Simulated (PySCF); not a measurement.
C2H2F2, charge +1, doublet, at a GFN2-xTB geometry (a state made from the parent by changing its charge; the spin is typed, not shown lowest); CASSCF(7,8)/cc-pVDZ (PySCF).

A correct input:

Input for PySCF:
```python
from pyscf import gto, scf, mcscf
import numpy

mol = gto.M(
    atom='''
C     1.387887   -0.188717   -0.075530
C     0.013906   -0.001891   -0.000757
F    -0.824928   -0.962626    0.051386
F    -0.539468    1.148149    0.022865
H     2.060325    0.668102   -0.117853
H     1.808475   -1.194159   -0.092689
''',
    basis='cc-pvdz',
    charge=1,
    spin=1,
    verbose=4,
)

mf = scf.ROHF(mol)
mf.kernel()
mc = mcscf.CASSCF(mf, 8, 7)
mc.fix_spin_(ss=0.75)
mc.kernel()
occ = numpy.linalg.eigvalsh(mc.fcisolver.make_rdm1(mc.ci, mc.ncas, mc.nelecas))[::-1]
ss = mc.fcisolver.spin_square(mc.ci, mc.ncas, mc.nelecas)[0]
print('natural occupations', occ.round(4), ' <S^2>', round(ss, 4))
```

It converges to -275.49909 Eh.

Edit:
```diff
 mf.kernel()
-mc = mcscf.CASSCF(mf, 8, 7)
+mc = mcscf.CASSCF(mf, 8, 8)
 mc.fix_spin_(ss=0.75)
```

Question: Predict the outcome of the edited job.

Answer: The active electrons leave an odd number for the core. The run stops with an error: `AssertionError`.

Edit:
```diff
 mf.kernel()
-mc = mcscf.CASSCF(mf, 8, 7)
+mc = mcscf.CASSCF(mf, 67, 7)
 mc.fix_spin_(ss=0.75)
```

Question: What does the program do after this edit?

Answer: The active space reaches past the basis. The run stops with an error: `AssertionError`.
